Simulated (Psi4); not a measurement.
C2H6AlCl, singlet, geometry from GFN2-xTB (such geometries of metal compounds can be far from the true shape).

Psi4 was given this input:
```
memory 2 GB

molecule {
0 1
Al    0.19336810   -0.22362314    0.20469739
C     2.04881583   -0.63261564   -0.39867224
H     2.55571720   -1.37044326    0.22610362
H     2.67493413    0.26590339   -0.40733043
H     2.05971573   -1.01409035   -1.42528396
C    -0.68671713   -0.95115699    1.83877495
H    -1.53792036   -1.59181966    1.58505454
H    -1.09258753   -0.14857686    2.46389001
H    -0.01687042   -1.54313835    2.46532995
Cl   -0.90172744    1.04775891   -0.95349682
}

set {
  basis def2-svp
}

energy('wb97x')
print_variables()
```

**Question.** Give the number of basis functions at the level WB97X/def2-SVP in Psi4.

**Answer.** 94

**Question.** Predict the total energy from WB97X/def2-SVP.

**Answer.** -782.231608 Ha

**Question.** Give the nuclear repulsion energy at the level WB97X/def2-SVP.

**Answer.** 190.2672 Eh

**Question.** What is the computed dipole moment (WB97X/def2-SVP)?

**Answer.** 1.53 D
